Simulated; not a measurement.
Input (RPA@PBE/cc-pVQZ):

Input:
```yaml
crystal:
  periodic: [false, false, false]
  atoms:
    - {symbol: Ge, position_ang: [1.15501481, -0.40159227, -0.12991688]}
    - {symbol: O, position_ang: [1.48082589, 0.07183168, -1.69342625]}
    - {symbol: Br, position_ang: [-1.39448804, 0.35075140, 0.50585001]}
basis:
  gaussian:
    orbitals: cc-pVQZ
hamiltonian:
  xc: pbe
total_charge: -1
magnetization: {spin_polarized: false}
correlation: {method: rpa, electrons: outside_noble_gas}
```

Output:

```
Functional definition: PBE
integrals: 0.32 GiB planned
1224 factors; integrals over basis functions are off by at most 9.3e-4 eV
mean field: 1.31 GiB planned
mean field evaluation 1: about -128595.3233 eV, gradient 3.9e1 eV
mean field evaluation 2: about -128595.3176 eV, gradient 3.9e1 eV
mean field evaluation 4: about -128595.4366 eV, gradient 3.2e1 eV
mean field evaluation 8: about -128597.3832 eV, gradient 4.8e-1 eV
mean field evaluation 16: about -128597.3835 eV, gradient 1.8e-4 eV
mean field -128597.38348757 eV, -4725.8666767309 hartree, gradient 7.5e-6 eV, S^2 0.000000; 0 other end points of the search recorded, 0 dependent functions left out
29 core orbitals not correlated
reference -128514.15602343 eV, -4722.8081238375 hartree; 9, 9 occupied and 153, 153 virtual orbitals, 1224 factors
Total energy: -128538.59099195 eV, -4723.7060923678 hartree
```
